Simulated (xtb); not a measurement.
xtb input (GFN2-xTB):

```bash
xtb mol.xyz --gfn 2 --sp --chrg 0 --uhf 1
```
mol.xyz:
```
8

C      0.21222446    -1.17591366     0.28783655
C      1.18255647    -0.20682180     0.01847494
N      0.58008766     0.95155889    -0.25402570
N     -0.73874439     0.70277181    -0.15484405
C     -1.01798705    -0.58435773     0.17457612
H      2.25632598    -0.27830678     0.00619086
H     -1.38538195     1.45381577    -0.32433431
H     -2.02111019    -0.95326477     0.29490601
```

Output:

```
           -------------------------------------------------
          |                Calculation Setup                |
           -------------------------------------------------

           -------------------------------------------------
          |                 G F N 2 - x T B                 |
           -------------------------------------------------

        Reference                      10.1021/acs.jctc.8b01176
      * Hamiltonian:
        H0-scaling (s, p, d)           1.850000    2.230000    2.230000
        zeta-weighting                 0.500000
      * Dispersion:
        s8                             2.700000
        a1                             0.520000
        a2                             5.000000
        s9                             5.000000
      * Repulsion:
        kExp                           1.500000    1.000000
        rExp                           1.000000
      * Coulomb:
        alpha                          2.000000
        third order                    shell-resolved
        anisotropic                    true
        a3                             3.000000
        a5                             4.000000
        cn-shift                       1.200000
        cn-exp                         4.000000
        max-rad                        5.000000

          ...................................................
          :                      SETUP                      :
          :.................................................:
          :  # basis functions                  23          :
          :  # atomic orbitals                  23          :
          :  # shells                           13          :
          :  # electrons                        25          :
          :  max. iterations                   250          :
          :  Hamiltonian                  GFN2-xTB          :
          :  restarted?                      false          :
          :  GBSA solvation                  false          :
          :  PC potential                    false          :
          :  electronic temp.          300.0000000     K    :
          :  accuracy                    1.0000000          :
          :  -> integral cutoff          0.2500000E+02      :
          :  -> integral neglect         0.1000000E-07      :
          :  -> SCF convergence          0.1000000E-05 Eh   :
          :  -> wf. convergence          0.1000000E-03 e    :
          :  Broyden damping             0.4000000          :
          :  net charge                          0          :
          :  unpaired electrons                  1          :
          ...................................................

 iter      E             dE          RMSdq      gap      omega  full diag
   1    -13.7637850 -0.137638E+02  0.443E+00    4.27       0.0  T
   2    -13.8145175 -0.507325E-01  0.407E+00    2.53       1.0  T
   3    -13.8462854 -0.317679E-01  0.238E+00    3.25       1.0  T
   4    -13.8464654 -0.180082E-03  0.397E-01    3.21       1.0  T
   5    -13.8468193 -0.353880E-03  0.148E-01    3.29       1.0  T
   6    -13.8468965 -0.771648E-04  0.796E-02    3.25       1.0  T
   7    -13.8469046 -0.810807E-05  0.272E-02    3.26       1.3  T
   8    -13.8469065 -0.192241E-05  0.106E-02    3.26       3.3  T
   9    -13.8469066 -0.605740E-07  0.442E-03    3.27       8.0  T
  10    -13.8469067 -0.140995E-06  0.178E-03    3.26      19.8  T
  11    -13.8469067 -0.197131E-07  0.358E-04    3.26      98.8  T
  12    -13.8469067 -0.454090E-09  0.987E-05    3.26     358.4  T

   *** convergence criteria satisfied after 12 iterations ***

         #    Occupation            Energy/Eh            Energy/eV
      -------------------------------------------------------------
         1        2.0000           -0.6968706             -18.9628
       ...           ...                  ...                  ...
         7        2.0000           -0.5417245             -14.7411
         8        2.0000           -0.4949532             -13.4684
         9        2.0000           -0.4687910             -12.7565
        10        2.0000           -0.4145596             -11.2807
        11        2.0000           -0.4117411             -11.2040
        12        2.0000           -0.4043090             -11.0018
        13        1.0000           -0.3459602              -9.4141 (HOMO)
        14                         -0.2260252              -6.1505 (LUMO)
        15                         -0.1587643              -4.3202
        16                          0.0085145               0.2317
        17                          0.1111476               3.0245
        18                          0.1491521               4.0586
       ...                                ...                  ...
        23                          0.6057504              16.4833
      -------------------------------------------------------------
                  HL-Gap            0.1199350 Eh            3.2636 eV
             Fermi-level           -0.3305637 Eh           -8.9951 eV

 SCC (total)                   0 d,  0 h,  0 min,  0.003 sec
 SCC setup                      ...        0 min,  0.000 sec (  2.084%)
 Dispersion                     ...        0 min,  0.000 sec (  1.155%)
 classical contributions        ...        0 min,  0.000 sec (  0.359%)
 integral evaluation            ...        0 min,  0.000 sec ( 13.110%)
 iterations                     ...        0 min,  0.002 sec ( 51.407%)
 molecular gradient             ...        0 min,  0.001 sec ( 29.333%)
 printout                       ...        0 min,  0.000 sec (  2.353%)

         :::::::::::::::::::::::::::::::::::::::::::::::::::::
         ::                     SUMMARY                     ::
         :::::::::::::::::::::::::::::::::::::::::::::::::::::
         :: total energy             -13.658835295390 Eh    ::
         :: gradient norm              0.027966885481 Eh/a0 ::
         :: HOMO-LUMO gap              3.263596592389 eV    ::
         ::.................................................::
         :: SCC energy               -13.846906267695 Eh    ::
         :: -> isotropic ES            0.007643380340 Eh    ::
         :: -> anisotropic ES          0.001619192367 Eh    ::
         :: -> anisotropic XC          0.012530194104 Eh    ::
         :: -> dispersion             -0.004335104012 Eh    ::
         :: repulsion energy           0.188070972305 Eh    ::
         :: add. restraining           0.000000000000 Eh    ::
         :: total charge              -0.000000000000 e     ::
         :::::::::::::::::::::::::::::::::::::::::::::::::::::

           -------------------------------------------------
          |                Property Printout                |
           -------------------------------------------------

    * Orbital Energies and Occupations

         #    Occupation            Energy/Eh            Energy/eV
      -------------------------------------------------------------
         1        2.0000           -0.6968706             -18.9628
         2        2.0000           -0.6401104             -17.4183
         3        2.0000           -0.6381768             -17.3657
         4        2.0000           -0.5792940             -15.7634
         5        2.0000           -0.5689620             -15.4822
         6        2.0000           -0.5471916             -14.8898
         7        2.0000           -0.5417245             -14.7411
         8        2.0000           -0.4949532             -13.4684
         9        2.0000           -0.4687910             -12.7565
        10        2.0000           -0.4145596             -11.2807
        11        2.0000           -0.4117411             -11.2040
        12        2.0000           -0.4043090             -11.0018
Note: The following floating-point exceptions are signalling: IEEE_UNDERFLOW_FLAG IEEE_DENORMAL
normal termination of xtb
        13        1.0000           -0.3459602              -9.4141 (HOMO)
        14                         -0.2260252              -6.1505 (LUMO)
        15                         -0.1587643              -4.3202
        16                          0.0085145               0.2317
        17                          0.1111476               3.0245
        18                          0.1491521               4.0586
        19                          0.2200869               5.9889
        20                          0.2310825               6.2881
        21                          0.4085867              11.1182
        22                          0.4425176              12.0415
        23                          0.6057504              16.4833
      -------------------------------------------------------------
                  HL-Gap            0.1199350 Eh            3.2636 eV
             Fermi-level           -0.3305637 Eh           -8.9951 eV

     #   Z          covCN         q      C6AA      α(0)
     1   6 C        2.139    -0.092    33.274     9.324
     2   6 C        3.059     0.038    27.085     8.535
     3   7 N        1.989    -0.200    26.137     7.582
     4   7 N        3.012    -0.001    21.280     6.851
     5   6 C        2.959     0.004    27.931     8.669
     6   1 H        0.926     0.045     2.389     2.417
     7   1 H        0.860     0.164     1.310     1.793
     8   1 H        0.926     0.043     2.408     2.427

 Mol. C6AA /au·bohr⁶  :        911.450078
 Mol. C8AA /au·bohr⁸  :      21815.158491
 Mol. α(0) /au        :         47.596968

Wiberg/Mayer (AO) data.
largest (>0.10) Wiberg bond orders for each atom

 ---------------------------------------------------------------------------
     #   Z sym  total        # sym  WBO       # sym  WBO       # sym  WBO
 ---------------------------------------------------------------------------
     1   6 C    3.184 --     5 C    1.527     2 C    1.393     3 N    0.154
     2   6 C    3.971 --     3 N    1.476     1 C    1.393     6 H    0.969
                             4 N    0.103
     3   7 N    3.026 --     2 C    1.476     4 N    1.201     5 C    0.177
                             1 C    0.154
     4   7 N    3.612 --     5 C    1.263     3 N    1.201     7 H    0.941
                             2 C    0.103
     5   6 C    3.953 --     1 C    1.527     4 N    1.263     8 H    0.969
                             3 N    0.177
     6   1 H    0.998 --     2 C    0.969
     7   1 H    0.973 --     4 N    0.941
     8   1 H    0.998 --     5 C    0.969
 ---------------------------------------------------------------------------

Topologies differ in total number of bonds
Writing topology from bond orders to xtbtopo.mol

molecular dipole:
                 x           y           z       tot (Debye)
 q only:       -0.581       0.173      -0.027
   full:       -0.890       0.134      -0.008       2.289
molecular quadrupole (traceless):
                xx          xy          yy          xz          yz          zz
 q only:        2.363      -1.978      -0.963       0.388      -0.055      -1.401
  q+dip:        4.850      -3.090      -2.250       0.563       0.003      -2.600
   full:        3.942      -3.172      -2.399       0.641       0.328      -1.543

           -------------------------------------------------
          | TOTAL ENERGY              -13.658835295390 Eh   |
          | GRADIENT NORM               0.027966885481 Eh/α |
          | HOMO-LUMO GAP               3.263596592389 eV   |
           -------------------------------------------------

------------------------------------------------------------------------
------------------------------------------------------------------------
 total:
 SCF:
```
